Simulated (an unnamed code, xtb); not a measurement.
One start, two levels: Cl3Li3, start arrangement: linear chain, atoms in the order Li-Cl-Li-Cl-Li-Cl.

```xyz
6

Li    -1.8603    -3.9434    -4.1507
Cl    -1.1162    -2.3660    -2.4904
Li    -0.3721    -0.7887    -0.8302
Cl     0.3721     0.7887     0.8302
Li     1.1162     2.3660     2.4904
Cl     1.8603     3.9434     4.1507
```
Charge 0, spin multiplicity 1.

With GFN2-xTB as run in xtb 6.7.1 the first stationary point (very flat minimum (lowest mode 18 cm⁻¹)) lies 27.0 kcal/mol below the start; the network of the start is kept, and the end is a linear chain Li–Cl–Li–Cl–Li–Cl; point group C∞v.

Task: What does PBE0-D3(BJ)/def2-TZVP, restricted (unnamed code) give from the same start?

Result: A different structure: the first stationary point (saddle of order 2 or more (40i, 40i, 20i, 20i cm⁻¹; values under 40i may be noise); C∞v, probably held by the symmetry of the start) lies 19.5 kcal/mol below the start; after following the imaginary mode down by a further 44.7 kcal/mol, the atoms rearrange to a network that is planar, 6 bonds (3 Cl with 2 neighbours, 3 Li with 2 neighbours); point group D3h.
Bond lengths (Å): Li1–Cl2 2.172, Li1–Cl4 2.172, Cl2–Li3 2.172, Li3–Cl6 2.172, Cl4–Li5 2.172, Li5–Cl6 2.172; angles (°): Cl2–Li1–Cl4 140.5, Li1–Cl2–Li3 99.6, Cl2–Li3–Cl6 140.3, Li1–Cl4–Li5 99.4, Cl4–Li5–Cl6 140.5, Li3–Cl6–Li5 99.6.  Bonds are judged by distance (1.2 times the sum of covalent radii, 1.32 for bridging hydrogen, 1.5 where pieces are held stiffly; atoms across a flat four-ring of two O, N, S or halogen bridges, and doubly bridged s-block atoms, are not joined).
